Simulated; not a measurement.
Problem. The mean radii <r> (bohr) of the occupied orbitals of an atom or ion are listed with their occupations. Method: scalar-relativistic Kohn-Sham, PBEsol, spin-polarised, spherical densities, finite nucleus; Fermi nuclear charge, rms radius of each element as measured or else 0.836 A^(1/3) + 0.57 fm; computed with a radial shooting solver on a logarithmic mesh with Libxc functionals.

orbital  occ.      <r>
1s up       1  0.01106
1s down     1  0.01106
2s up       1  0.04636
2s down     1  0.04636
2p up       3  0.04521
2p down     3  0.04521
3s up       1   0.1203
3s down     1   0.1203
3p up       3   0.1279
3p down     3   0.1279
3d up       5   0.1173
3d down     5   0.1173
4s up       1   0.2573
4s down     1   0.2573
4p up       3   0.2836
4p down     3   0.2836
4d up       5   0.2928
4d down     5   0.2928
4f up       7   0.2806
4f down     7   0.2806
5s up       1   0.5154
5s down     1   0.5154
5p up       3   0.5894
5p down     3   0.5894
5d up       5   0.6748
5d down     5   0.6742
6s up       1    1.108
6s down     1    1.102
6p up       3    1.399
6p down     2    1.390
5f up       7   0.8967
5f down     7   0.8877
7s up       1    2.805
7s down     1    2.912
6d up       3    2.173
7d up       1    10.36

Name the element and its charge. Open shells, if any, are filled with parallel spins first.

Solution. Z = 105, dubnium, charge 0: Db in [Hg] 5f14 6p5 6d3 7s2 7d1. The 1s radius gives Z: for a bare nucleus <r> = (2 gamma + 1)/(2Z) with gamma = sqrt(1 - (Z/c)^2), 0.01088 bohr for Z = 105, and screening makes it slightly larger (0.01106 here). The occupations add up to 105, and the charge is Z minus that.

Run time: the calculation behind this took 0.39 s (wall time) on one thread of Arm Neoverse V2. The host was shared with other jobs.
